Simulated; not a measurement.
All-electron atom: neutral oganesson in [Rn] 5f14 6d10 7s2 7p6 (a chosen configuration; the ground configuration is not known). Calculated with a radial shooting solver on a logarithmic mesh with Libxc functionals: non-relativistic Kohn-Sham, exchange-only PBE, spin-polarised, spherical densities, point nucleus; relativity is left out, which matters for an element this heavy.

X-ray form factor f0, the Fourier transform of the density (f0(0) = 118):

sin(theta)/lambda (1/angstrom)  f0 (electrons)
0.05                                   116.076
0.1                                    111.262
0.15                                   105.357
0.2                                     99.534
0.25                                    94.141
0.3                                     89.137
0.4                                     79.968
0.5                                     71.877
0.6                                     64.998
0.8                                     54.304
1                                       46.159
1.25                                    38.428
1.5                                     32.953
2                                       25.360

Run time: the calculation behind this took 0.4 s on one thread (processor not recorded).
